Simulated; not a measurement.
Results at the PBE0-D4/def2-TZVP geometry: LUMO energy (ωB97M-V/def2-TZVPP) 0.66 eV; HOMO energy (PBE/def2-TZVPP) -6.14 eV; HOMO–LUMO gap (ωB97M-V/def2-TZVPP) 10.41 eV.

Each molecule was computed in one conformer, which needn't be the lowest.

(1) Which molecule gave them?
A. `BC(O)[SiH2]C`
B. `B[SiH](C)CO`
C. `BOC[SiH2]C`
D. `C=NCNC`

Answers

(1) A. The others give `B[SiH](C)CO`: -0.52, -5.81, 9.09; `C=NCNC`: 1.81, -5.25, 10.82; `BOC[SiH2]C`: 1.44, -7.00, 12.01.

Wall times of runs on species here: PBE0-D4/def2-TZVP vibrational analysis (2 runs), 2.5 to 3.7 min each. They ran on 4 threads of AMD EPYC 9B14 (where recorded). Some shared hosts; development build.
